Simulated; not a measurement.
Cd IX, 40 electrons, occupied as [Ar] 3d10 4s2 4p4 4d4 5s2 (not the ground configuration).

Method: scalar-relativistic Kohn-Sham, exchange-only r2SCAN, spin-polarised, spherical densities, finite nucleus; open shells are filled with parallel spins first (spin-orbit coupling, left out, can overturn this in heavy ions); meta-GGA in the generalised Kohn-Sham scheme; Fermi nuclear charge, rms radius 4.6087 fm; computed with a radial shooting solver on a logarithmic mesh with Libxc functionals.

Energy parts (eV):
part                   energy
total             -151477.505
kinetic            157721.374
electron-nucleus  -359814.852
Hartree             54608.102
exchange            -3992.130

Orbitals (lengths in bohr, moments of r in powers of bohr; <r^-3> diverges for s and p1/2):
\begin{tabular}{lrrr}
orbital & occ. & eigenvalue (eV) & <r^-3> \\ \hline
1s up & 1 & -26750.44 & - \\
1s down & 1 & -26749.53 & - \\
2s up & 1 & -4133.666 & - \\
2s down & 1 & -4131.419 & - \\
2p up & 3 & -3724.011 & 4070 \\
2p down & 3 & -3721.823 & 4071 \\
3s up & 1 & -912.2072 & - \\
3s down & 1 & -910.9953 & - \\
3p up & 3 & -776.7051 & 744.4 \\
3p down & 3 & -775.0576 & 742.4 \\
3d up & 5 & -565.6772 & 101.7 \\
3d down & 5 & -563.1355 & 101.6 \\
4s up & 1 & -265.5837 & - \\
4s down & 1 & -251.9472 & - \\
4p up & 3 & -222.3382 & 149.1 \\
4p down & 1 & -208.9847 & 149.8 \\
4d up & 4 & -156.5731 & 17.22 \\
4d down & 0 & -144.5381 & 16.80 \\
4f up & 0 & -89.2812 & 1.957 \\
4f down & 0 & -80.5192 & 1.763 \\
5s up & 1 & -105.4956 & - \\
5s down & 1 & -103.1743 & - \\
5p up & 0 & -90.7983 & 40.39 \\
5p down & 0 & -89.0775 & 37.99 \\
5d up & 0 & -68.0334 & 5.053 \\
5d down & 0 & -66.8471 & 5.040 \\
6s up & 0 & -49.2357 & - \\
6s down & 0 & -50.0208 & - \\
\end{tabular}

The highest occupied level is 5s down at -103.17 eV. The configuration is held as typed, so some empty levels lie below it. Spin moment in Bohr magnetons: 6.

Timing: the calculation behind this took 0.22 s of wall time on one thread (processor not recorded).
